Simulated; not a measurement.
Calculated with an electronic-structure code (gas phase, PBE0-D4/def2-TZVP geometries, no zero-point term in ΔE). CCSD(T)/CBS adds triple-zeta CCSD(T) − MP2 to the extrapolated MP2 energy (def2 sets, frozen cores). This one scheme is used for every species. Functionals use def2-TZVPP. B3LYP here is the variant with VWN-RPA as its local correlation; programs differ in this. Each species was taken in one conformer, which may not be the lowest.

Reaction (substitution at a C–Si bond): `O[SiH2]C(O)O` + NH₃ → `NC(O)O` + `O[SiH3]`

| level | ΔE (kJ/mol) |
| --- | --- |
| B3LYP | 4.7 |
| HF/def2-TZVPP | -12.0 |

(1) What does CCSD(T)/CBS give? (Estimate.)

Largest T1 diagnostic among the species: 0.012.

Answers

(1) The calculation gave: +9.8 kJ/mol. The listed levels differ from it by -5.1, -21.8 kJ/mol.

The D4 term adds +5.9 kJ/mol with B3LYP and +3.4 kJ/mol with PBE0; it sums over pairs of atoms, weighted by their polarisabilities, and B3LYP, whose exchange is more repulsive, gets the larger term. In def2-TZVPP, CCSD(T) changes the Hartree–Fock value by +17.4 kJ/mol (the triples alone add +2.0 kJ/mol) and MP2 changes it by +18.6 kJ/mol.

CCSD(T)/CBS has its own doubt, a few kJ/mol and more with outer-core shells, so smaller differences from it don't rank the levels.

Wall times of runs on species here (4 to 11 atoms): PBE0-D4/def2-TZVPP single point (4 runs), 0.46 to 2.5 s each; CCSD(T)/def2-TZVPP single point (4 runs), 1.6 s to 2.4 min each. They ran on 2 to 4 threads of AMD EPYC 7R13 or Arm Neoverse V2 (where recorded). Some hosts were shared, so the times are rough. The program was a development build.
